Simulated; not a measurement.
The numbers below are computed, except where a source is named.
Species: K3.5+. Configuration: [Ne] 3s2 3p(up 2.75, down 0.75) (fractional occupations, a model configuration). Level of theory: non-relativistic Kohn-Sham, BLYP, spin-polarised, spherical densities, point nucleus (a radial shooting solver on a logarithmic mesh with Libxc functionals).

Unscreened Slater integrals over Kohn-Sham orbitals (hartree). They are taken over the spin-up orbitals.

F0(3p,3p): 0.71386
F2(3p,3p): 0.36319
F0(3p,3s): 0.73476
G1(3p,3s): 0.49193
F0(3p,2p): 0.96440
F2(3p,2p): 0.18747
G0(3p,2p): 0.075746
G2(3p,2p): 0.077564
F0(3s,3s): 0.75795
F0(3s,2p): 1.0034
G1(3s,2p): 0.083019
F0(2p,2p): 2.6132
F2(2p,2p): 1.2196

Derived for the open shells (J is the average intra-shell exchange parameter used in DFT+U). 3p: J = F2/5 = 0.07264 hartree.

Cost: the run behind this took 0.09 s (wall time) on one thread of Arm Neoverse V2. The host was shared with other jobs.
